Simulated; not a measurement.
CHCuO₂⁺, that is Cu(CO)(OH) with one electron fewer. Total charge 1; doublet. Geometry PBE0-D4/def2-TZVP, that of the neutral singlet; atoms count from 1.

```csv
atom,x (Å),y (Å),z (Å)
Cu1,0.179,0.068,-0.009
C2,-1.367,0.659,0.643
O3,-2.354,1.018,1.050
O4,1.751,-0.444,-0.629
H5,1.791,-1.301,-1.055
```

Q: Estimate the Mulliken populations from the PBE0/def2-TZVP orbitals of the program.

A: 
| atom | charge (e) | spin (α − β) | d electrons |
| --- | --- | --- | --- |
| Cu1 | 0.56 | 0.17 | 9.59 |
| C2 | 0.09 | -0.01 | – |
| O3 | 0.13 | 0.01 | – |
| O4 | -0.19 | 0.85 | – |
| H5 | 0.40 | -0.02 | – |
Mulliken values depend strongly on the basis.

Q: Where does the spin sit?

A: Summed by element: Cu 0.17, C -0.01, O 0.86, H -0.02, of 1 unpaired in all. Largest on single atoms: O4 0.85, Cu1 0.17, H5 -0.02.

Q: And the Mayer bond orders between heavy atoms (over 0.3)?

A: Cu1–C2 0.69 (1.78 Å); Cu1–O4 0.97 (1.77 Å); C2–O3 2.51 (1.13 Å).
